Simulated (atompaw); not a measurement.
## PBE PAW (atompaw) dataset for Ni (Z = 28), scalar-relativistic all-electron reference.

* Element: Ni
* Generator: atompaw 4.2.0.5
* Type: PAW
* Functional: PBE
* Relativity: scalar-relativistic
* Frozen core: [Ar]
* Valence charge: 10
* Reference configuration: 3d8 4s1 4p1
* Partial waves: 4s (bound): rc 2.15 bohr; 4s channel at 0.05 Ry: rc 2.65 bohr; 4p (bound): rc 2.65 bohr; 4p channel at 2.45 Ry: rc 2.65 bohr; 3d (bound): rc 1.60 bohr; 3d channel at 0.05 Ry: rc 1.60 bohr
* Local potential: troulliermartins scheme with l = 3 at 0 Ry, radius 2.30 bohr
* Core correction: smooth core density matched at 2.45 bohr
* Augmentation charge: besselshape compensation charge, radius 2.00 bohr; PAW radius 2.65 bohr; waves and projectors: modrrkj vanderbiltortho

All-electron outer shells of the reference configuration (PBE, scalar-relativistic, ld1.x):

```json
{"shell": "3s", "level (eV)": "-113.04", "outermost node (bohr)": "0.30", "outermost maximum (bohr)": "0.64"}
{"shell": "3p", "level (eV)": "-73.38", "outermost node (bohr)": "0.27", "outermost maximum (bohr)": "0.65"}
{"shell": "3d", "level (eV)": "-10.81", "outermost node (bohr)": "–", "outermost maximum (bohr)": "0.63"}
{"shell": "4s", "level (eV)": "-6.88", "outermost node (bohr)": "0.92", "outermost maximum (bohr)": "2.18"}
{"shell": "4p", "level (eV)": "-2.11", "outermost node (bohr)": "1.00", "outermost maximum (bohr)": "3.02"}
```

Q: Does this generation succeed?

A: No. atompaw 4.2.0.5 stopped with "atompaw: The overlap operator has at least one negative eigenvalue!": the overlap operator built from these waves and projectors is not positive definite.

Cost: the atompaw run behind this lasted 9.9 s of wall time on one thread (processor not recorded).
